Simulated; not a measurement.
Values are calculated unless marked as measured or tabulated.
Polarisability of the bohrium ion Bh4+, [Rn] 5f14 6d3, at imaginary frequency. Code: a radial shooting solver on a logarithmic mesh with Libxc functionals. Model: non-relativistic Kohn-Sham, LDA (Slater exchange, VWN5 correlation), spin-polarised, spherical densities, point nucleus; open shells are filled with parallel spins first (spin-orbit coupling, left out, can overturn this in heavy ions); relativity is left out, which matters for an element this heavy. Response by self-consistent Sternheimer equations with the Hartree and adiabatic LDA kernel.

w (hartree),alpha1(iw) (bohr^3)
0.00266,6.293
0.0143,6.292
0.0360,6.286
0.0697,6.265
0.118,6.213
0.186,6.102
0.280,5.885
0.413,5.505
0.605,4.910
0.892,4.081
1.35,3.068
2.12,2.013
3.59,1.111
6.94,0.4709
17.5,0.1149

Static values: alpha1 = 6.294 bohr^3 (0.9326 angstrom^3; uncoupled 10.12). C6 = 40.55, triple-dipole C9 = 174.9 atomic units. One-pole (London) frequency 4 C6 / (3 alpha1^2) = 1.365 hartree, against 1.658 for minus the highest occupied eigenvalue. The dipole shielding factor is 0.963, as the force sum rule N/Z = 0.963 demands.

Cost: the run behind this took 2.9 s (wall time) on one thread (processor not recorded).
